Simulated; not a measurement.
Consider the ligand exchange at the Se–C bond: `OC#C[SeH]` + `OPO` → `OP(O)[SeH]` + `C#CO`.

Program: an electronic-structure code. Geometries: PBE0-D4/def2-TZVP. ΔE: electronic, gas phase. CBS: MP2 limit from def2 TZ/QZ plus the TZ coupled-cluster correction, frozen cores. This one scheme is used for every species. Functionals use def2-TZVPP. For Se outer-core shells are correlated without core-valence functions, which leaves a few kJ/mol of doubt a bond. Scalar relativity is left out up to krypton. Each species was taken in one conformer, which may not be the lowest.

```tsv
level	ΔE (kJ/mol)	difference from CCSD(T)/CBS
LDA (SPW92)	-73.4	-2.3
PBE-D4	-73.0	-1.9
r2SCAN-D4	-76.9	-5.8
B97M-V	-69.1	2.0
PBE0-D4	-69.8	1.3
CAM-B3LYP-D4	-65.3	5.8
ωB97X-V	-62.6	8.5
BLYP	-68.3	2.8
r2SCAN	-76.4	-5.3
CAM-B3LYP	-62.7	8.4
RPA@PBE/def2-TZVPP	-53.2	17.9
MP2/def2-SVP	-55.1	16.0
CCSD/def2-SVP	-51.3	19.8
SCS-MP2/def2-TZVPP	-56.6	14.5
CCSD/def2-TZVPP	-58.2	12.9
MP2/def2-QZVPP	-67.7	3.4
CCSD(T)/CBS	-71.1	0
```

Largest T1 diagnostic among the species: 0.013.

From BLYP to BHLYP (50 % exact exchange), in def2-TZVPP and without D4, ΔE moves by +5.1 kJ/mol. Leaving LDA and LC-ωPBE aside and taking each functional with its dispersion term where it has one, the values spread over 14.4 kJ/mol, from r2SCAN-D4 to ωB97X-V. LDA lies −3.3 kJ/mol from PBE without D4. The D4 term adds −5.1 kJ/mol with B3LYP and −2.5 kJ/mol with PBE0; it sums over pairs of atoms, weighted by their polarisabilities, and B3LYP, whose exchange is more repulsive, gets the larger term.

B3LYP here is the variant with VWN-RPA as its local correlation; programs differ in this.

CCSD(T)/CBS has its own doubt, a few kJ/mol and more with outer-core shells, so smaller differences from it don't rank the levels.

Wall-clock times of runs on species here (5 to 7 atoms): PBE-D4/def2-TZVPP single point (4 runs), 0.5 to 1.9 s each; CCSD(T)/def2-SVP single point (4 runs), 0.3 to 3.4 s each; B3LYP-D4/def2-TZVPP single point (4 runs), 0.65 to 3.4 s each; wB97X-V/def2-TZVPP single point (4 runs), 1.1 to 5.5 s each; PBE0-D4/def2-TZVP relaxation (4 runs), 3.5 to 93 s each; PBE0-D4/def2-TZVP vibrational analysis (4 runs), 10 to 74 s each. They ran on 2 to 4 threads of various AMD EPYC, Arm Neoverse and Intel Xeon processors. The hosts were shared, and the program was a development build.
